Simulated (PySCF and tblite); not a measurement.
Values are calculated unless marked as measured or tabulated.
4 constitutional isomers of C10H12O:

| isomer | SMILES |
| --- | --- |
| A | [CH3:1][c:2]1[cH:3][c:4]([CH3:5])[c:6]([CH:7]=[O:8])[cH:9][c:10]1[CH3:11] |
| B | [CH3:1][C:2](=[O:3])[c:4]1[cH:5][cH:6][c:7]([CH3:8])[cH:9][c:10]1[CH3:11] |
| C | [CH3:1][C:2](=[O:3])[c:4]1[c:5]([CH3:6])[cH:7][cH:8][cH:9][c:10]1[CH3:11] |
| D | [CH3:1][c:2]1[cH:3][c:4]([CH3:5])[c:6]([CH:7]=[O:8])[c:9]([CH3:10])[cH:11]1 |

Protocol: conformer search, at most 3 conformers an isomer, GFN2-xTB geometries, energies PBE0/pcSseg-1 (IEF-PCM, chloroform) (D3(BJ) added where defined), weights at 298.15 K with GFN2-xTB thermal terms. Programs: PySCF with density fitting and tblite.

(1) Rank the isomers by free energy at 298.15 K.

At least one structure keeps an imaginary mode at the tight-binding level. The search found a single conformer for at least one isomer; other rotamers may be missing.

Answers

(1) 
| isomer | ΔG (kcal/mol) | ΔE, lowest conformer | conformers | largest weight % | rms dipole (D) |
| --- | --- | --- | --- | --- | --- |
| B | 0.0 | 0.0 | 2 | 97 | 3.95 |
| A | 1.5 | 1.3 | 2 | 59 | 4.95 |
| D | 3.9 | 4.1 | 1 | 100 | 4.44 |
| C | 4.0 | 4.2 | 1 | 100 | 3.35 |

Timing: the run behind this (23 atoms in its input) took 8.7 min on one thread of Arm Neoverse V2, with a peak memory of 1.5 GiB. The host was shared with other jobs.
